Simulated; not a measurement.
The gradient vanishes at this geometry of PH4 (point group D2d).

```xyz
5

P      0.0000     0.0000     0.0000
H      1.4140     0.0000    -0.4371
H      0.0000     1.4140     0.4371
H     -1.4140     0.0000    -0.4371
H      0.0000    -1.4140     0.4371
```
Charge 0, spin multiplicity 2.

**Question.** Minimum or saddle, according to PBE/6-31G, unrestricted as run?

**Answer.** First-order saddle, 980i cm⁻¹. Harmonic wavenumbers (cm⁻¹): 980i, 951, 1015, 1015, 1355, 1740, 1964, 1964, 2108. The lowest imaginary mode moves mainly H2, H3, H4, H5. Stepping along it and relaxing lowers the energy by 0.67 eV: the bonds are kept, in a shape that is four-coordinate with largest angles of 173° and 97° (that point against this one: H–P 1.45/1.61 against 1.48 Å; sorted bond angles differing by up to 48°), and the point group is then C2v (minimum). At the final point <S²> = 0.76.
